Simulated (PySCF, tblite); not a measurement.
Isomers of C7H9O2 (doublet state), one GFN2-xTB conformer each. Single-point energies are computed at B3LYP/pcH-1 (PySCF, gas phase, no added dispersion term), electronic only. GFN2-xTB treats the open shell by occupation alone, and not every SCF solution was tested for stability.

| SMILES | GFN2-xTB relative energy (kJ/mol) |
| --- | --- |
| CC(=O)[C@@H]1C[CH]CC1=O | 23.1 |
| [H]/[C]=C\[C@](C)(C=C)C(=O)O | 205.1 |
| C=C(C)[C]1COCC1=O | 0.0 |
| CCC(=O)C(=O)[C@H]1[CH]C1 | 195.1 |

Conformers: `[CH3:1][C:2](=[O:3])[C@@H:4]1[CH2:5][CH:6][CH2:7][C:8]1=[O:9]` (doublet state) with C1–C2–C4–C5 -167°; `[H]/[C:1]=[CH:2]\[C@:3]([CH3:4])([CH:5]=[CH2:6])[C:7](=[O:8])[OH:9]` (doublet state) with C1–C2–C3–C4 1°, C2–C3–C5–C6 108°, C2–C3–C7–O8 71°, C3–C7–O9–H 178°; `[CH2:1]=[C:2]([CH3:3])[C:4]1[CH2:5][O:6][CH2:7][C:8]1=[O:9]` (doublet state) with C1–C2–C4–C5 180°; `[CH3:1][CH2:2][C:3](=[O:4])[C:5](=[O:6])[C@H:7]1[CH:8][CH2:9]1` (doublet state) with C1–C2–C3–O4 0°, C2–C3–C5–O6 -9°, C3–C5–C7–C8 139°.

What does B3LYP/pcH-1 give for the same structures?

```json
{"SMILES": "CC(=O)[C@@H]1C[CH]CC1=O", "B3LYP/pcH-1 E (Eh)": "-422.58241", "B3LYP/pcH-1 (kJ/mol)": "0.0", "GFN2-xTB (kJ/mol)": "23.1", "point group": "C1"}
{"SMILES": "C=C(C)[C]1COCC1=O", "B3LYP/pcH-1 E (Eh)": "-422.57142", "B3LYP/pcH-1 (kJ/mol)": "28.9", "GFN2-xTB (kJ/mol)": "0.0", "point group": "Cs"}
{"SMILES": "CCC(=O)C(=O)[C@H]1[CH]C1", "B3LYP/pcH-1 E (Eh)": "-422.52935", "B3LYP/pcH-1 (kJ/mol)": "139.3", "GFN2-xTB (kJ/mol)": "195.1", "point group": "C1"}
{"SMILES": "[H]/[C]=C\\[C@](C)(C=C)C(=O)O", "B3LYP/pcH-1 E (Eh)": "-422.52766", "B3LYP/pcH-1 (kJ/mol)": "143.8", "GFN2-xTB (kJ/mol)": "205.1", "point group": "C1"}
```

GFN2-xTB puts C=C(C)[C]1COCC1=O lowest instead; measured from each level's own lowest isomer, the values differ by up to 61.3 kJ/mol ([H]/[C]=C\[C@](C)(C=C)C(=O)O: 205.1 against 143.8). As drawn, the highest has an O–H bond and a quaternary carbon, which the lowest lacks. Neighbours under 21 kJ/mol apart (CCC(=O)C(=O)[C@H]1[CH]C1 and [H]/[C]=C\[C@](C)(C=C)C(=O)O) can change places with a better method, another conformer or zero-point energy.

What happens when harmonic zero-point energies from GFN2-xTB frequencies are added?

```
                      SMILES  ZPE (kJ/mol)  electronic (kJ/mol)  with ZPE (kJ/mol)
     CC(=O)[C@@H]1C[CH]CC1=O         367.6                  0.0                0.0
           C=C(C)[C]1COCC1=O         369.4                 28.9               30.7
    CCC(=O)C(=O)[C@H]1[CH]C1         365.5                139.3              137.2
[H]/[C]=C\[C@](C)(C=C)C(=O)O         362.8                143.8              139.0
```

The zero-point energies span 6.6 kJ/mol. The order is unchanged.

Wall time of the runs with 18 atoms in the input: PySCF (4 runs), 2.8 to 4 min each. They ran on one thread of Intel Xeon at 2.5 GHz or Intel Xeon at 2.7 GHz. The times give a sense of scale. The hosts were shared, so the times are rough.
